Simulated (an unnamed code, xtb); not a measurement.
Species: CsCl (charge 0, singlet). SMILES: [Cl][Cs]

Atoms: Cs1, Cl2. Bonds: Cs1-Cl2.

Optimised bond lengths (Å) and angles (degrees) at several levels: GFN1-xTB with xtb; HF/def2-TZVP with the unnamed code; SVWN5/def2-TZVP with the unnamed code; PBE/def2-TZVP with the unnamed code; B3LYP-D3(BJ)/def2-TZVP with the unnamed code; wB97X-V/def2-TZVP with the unnamed code; MP2/def2-TZVP with the unnamed code. The MP2 run freezes the noble-gas cores, including the Cs 5s and 5p shells, so it lacks the core-valence correlation that shortens this bond.

```csv
coordinate,GFN1-xTB,HF/def2-TZVP,SVWN5/def2-TZVP,PBE/def2-TZVP,B3LYP-D3(BJ)/def2-TZVP,wB97X-V/def2-TZVP,MP2/def2-TZVP
Cs1-Cl2,2.804,3.030,2.873,2.928,2.960,2.953,3.034
```
